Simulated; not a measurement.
`C[BH][GeH2][Cl]` + `OC(F)(F)F` → `FC(F)(F)[O][GeH2][Cl]` + `BC`  (cleavage of the Ge–B bond)

Computed with an electronic-structure code on PBE0-D4/def2-TZVP structures; ΔE is electronic, products minus reactants. CCSD(T)/CBS is the MP2 limit (def2-TZVPP, def2-QZVPP) plus CCSD(T) − MP2 in def2-TZVPP, frozen cores. This one scheme is used for every species. Functionals use def2-TZVPP. B3LYP here is the variant with VWN-RPA as its local correlation; programs differ in this. For Ge outer-core shells are correlated without core-valence functions, which leaves a few kJ/mol of doubt a bond. Scalar relativity is left out up to krypton. One conformer a species, not always the lowest.

Problem. Is it downhill or uphill in electronic energy at CCSD(T)/CBS, and by how much? (Best estimate.)

Solution. The calculation gave: Downhill: ΔE = -7.2 kcal/mol.

Problem. What do these levels give: PBE-D4, r2SCAN-D4, B3LYP-D4, ωB97X-V, ωB97M-V, PBE, B3LYP, MP2/def2-TZVPP, CCSD(T)/def2-TZVPP, SCS-MP2/def2-QZVPP, HF/CBS(def2), MP2/CBS(def2)? (An estimate is asked.)

Solution. Computed: PBE-D4 -4.5, r2SCAN-D4 -7.2, B3LYP-D4 -8.2, ωB97X-V -8.7, ωB97M-V -8.3, PBE -4.2, B3LYP -7.9, MP2/def2-TZVPP -9.0, CCSD(T)/def2-TZVPP -8.2, SCS-MP2/def2-QZVPP -9.9, HF/CBS(def2) -12.7, MP2/CBS(def2) -8.1 kcal/mol.

Largest T1 diagnostic among the species: 0.011.

In def2-TZVPP, CCSD(T) changes the Hartree–Fock value by +4.0 kcal/mol (the triples alone add +0.1 kcal/mol) and MP2 changes it by +3.1 kcal/mol.

Wall-clock times of runs on species here (6 to 10 atoms): PBE-D4/def2-TZVPP single point (4 runs), 1.4 to 2.1 s each on 2 to 4 threads, plus one NVIDIA H100 GPU for one of the runs; PBE0-D4/def2-TZVP vibrational analysis (2 runs), 38 to 60 s each on 2 threads. They ran on AMD EPYC 7R13 or Arm Neoverse V2 (where recorded). Some hosts and some GPUs were shared with other jobs. The program was a development build.
